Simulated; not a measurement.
Species: the lead ion Pb3+. Configuration: [Xe] 4f14 5d8 6s1 6d2 (not the ground configuration).

Method: scalar-relativistic Kohn-Sham, PBE, spin-polarised, spherical densities, finite nucleus; open shells are filled with parallel spins first (spin-orbit coupling, left out, can overturn this in heavy ions); Fermi nuclear charge, rms radius 5.5012 fm; computed with a radial shooting solver on a logarithmic mesh with Libxc functionals.

Energy parts (eV):
total: -567937.06
kinetic: 641467.17
electron-nucleus: -1414016.30
Hartree: 215078.99
exchange-correlation: -10466.92

Orbitals (lengths in bohr, moments of r in powers of bohr):
orbital  occ.  eigenvalue (eV)       <r^4>      <r^2>
1s up       1        -88121.57   3.537e-07  0.0003575
1s down     1        -88121.53   3.537e-07  0.0003575
2s up       1        -15802.07  0.00005104   0.005422
2s down     1        -15801.80  0.00005104   0.005422
2p up       3        -13567.17  0.00004234   0.004618
2p down     3        -13566.94  0.00004234   0.004618
3s up       1        -3829.252    0.001831    0.03486
3s down     1        -3829.126    0.001831    0.03486
3p up       3        -3188.028    0.002043    0.03612
3p down     3        -3187.890    0.002042    0.03612
3d up       5        -2532.479    0.001568    0.02992
3d down     5        -2532.267    0.001568    0.02992
4s up       1        -903.3004     0.03996     0.1666
4s down     1        -903.0182     0.03995     0.1666
4p up       3        -693.0161     0.05368     0.1909
4p down     3        -692.7462     0.05364     0.1908
4d up       5        -449.1667     0.07218     0.2142
4d down     5        -448.8515     0.07201     0.2141
5s up       1        -190.5804      0.9324     0.8080
5s down     1        -189.0240      0.9232     0.8042
4f up       7        -179.9292      0.1180     0.2461
4f down     7        -179.5343      0.1167     0.2452
5p up       3        -131.7730       1.607      1.048
5p down     3        -129.9134       1.587      1.041
5d up       5         -64.8141       4.551      1.695
5d down     3         -62.5799       4.487      1.683
6s up       1         -47.1871       26.22      4.290
6s down     0         -44.7256       25.93      4.275
6p up       0         -33.7954       55.46      6.226
6p down     0         -31.3100       53.50      6.131
6d up       2         -19.5920       200.6      11.82
7s up       0         -19.0229       406.3      17.24
5f up       0         -16.4648       125.8      8.489
7d up       0          -9.5217        2538      43.22

The highest occupied level is 6d up at -19.592 eV. The configuration is held as typed, so some empty levels lie below it. The electron density at the nucleus is 2.955e+06 e/bohr^3 (large components only).

Run time: the calculation behind this took 0.32 s on one thread (processor not recorded).
